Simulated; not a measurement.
Results of a calculation; reference values are marked as such.
Cf66+, configuration [Ar] 3d10 4s2 4p2 (the NIST ground configuration).

Code: a radial shooting solver on a logarithmic mesh with Libxc functionals. Model: scalar-relativistic Kohn-Sham, BLYP, spin-polarised, spherical densities, finite nucleus; open shells are filled with parallel spins first (spin-orbit coupling, left out, can overturn this in heavy ions); Fermi nuclear charge, rms radius 5.84 fm (estimated from 0.836 A^(1/3) + 0.57 fm).

Energy parts (eV):
part                       energy
total                  -790049.15
kinetic                 975180.37
electron-nucleus      -1876492.09
Hartree                 121119.75
exchange-correlation     -9857.18

Orbitals (lengths in bohr, moments of r in powers of bohr; r(max) is where P^2 peaks; r(90%) holds 90 % of the orbital's charge):
1s up: occ. 1; eigenvalue (eV) -139758.5; <r^4> 1.388e-07; <r> 0.01240; r(max) 0.007212; r(90%) 0.0231
1s down: occ. 1; eigenvalue (eV) -139755.1; <r^4> 1.388e-07; <r> 0.01240; r(max) 0.007212; r(90%) 0.0231
2s up: occ. 1; eigenvalue (eV) -30170.84; <r^4> 0.00001824; <r> 0.05190; r(max) 0.04366; r(90%) 0.0813
2s down: occ. 1; eigenvalue (eV) -30168.94; <r^4> 0.00001824; <r> 0.05190; r(max) 0.04366; r(90%) 0.0813
2p up: occ. 3; eigenvalue (eV) -25275.75; <r^4> 0.00001770; <r> 0.04923; r(max) 0.03801; r(90%) 0.0806
2p down: occ. 3; eigenvalue (eV) -25272.98; <r^4> 0.00001770; <r> 0.04923; r(max) 0.03801; r(90%) 0.0806
3s up: occ. 1; eigenvalue (eV) -10684.81; <r^4> 0.0005988; <r> 0.1322; r(max) 0.1231; r(90%) 0.194
3s down: occ. 1; eigenvalue (eV) -10681.75; <r^4> 0.0005981; <r> 0.1322; r(max) 0.1231; r(90%) 0.194
3p up: occ. 3; eigenvalue (eV) -9326.981; <r^4> 0.0007277; <r> 0.1369; r(max) 0.1270; r(90%) 0.204
3p down: occ. 3; eigenvalue (eV) -9323.519; <r^4> 0.0007262; <r> 0.1368; r(max) 0.1270; r(90%) 0.204
3d up: occ. 5; eigenvalue (eV) -8308.828; <r^4> 0.0005437; <r> 0.1242; r(max) 0.1036; r(90%) 0.191
3d down: occ. 5; eigenvalue (eV) -8305.669; <r^4> 0.0005423; <r> 0.1242; r(max) 0.1036; r(90%) 0.191
4s up: occ. 1; eigenvalue (eV) -5258.129; <r^4> 0.008155; <r> 0.2611; r(max) 0.2591; r(90%) 0.369
4s down: occ. 1; eigenvalue (eV) -5242.219; <r^4> 0.008154; <r> 0.2609; r(max) 0.2588; r(90%) 0.369
4p up: occ. 2; eigenvalue (eV) -4748.611; <r^4> 0.01020; <r> 0.2744; r(max) 0.2736; r(90%) 0.391
4p down: occ. 0; eigenvalue (eV) -4732.371; <r^4> 0.01022; <r> 0.2744; r(max) 0.2734; r(90%) 0.391

The highest occupied level is 4p up at -4748.6 eV. For comparison, the ionisation energy in NIST's Atomic Spectra Database is 5100 eV (theoretical). In exact Kohn-Sham theory the highest level is minus the ionisation energy, but local and semilocal functionals leave it too shallow, through self-interaction and a potential that decays too fast; potentials with the right tail come closer. Spin moment in Bohr magnetons: 2.

Time and hardware: the calculation behind this took 0.16 s of wall time on one thread (processor not recorded).
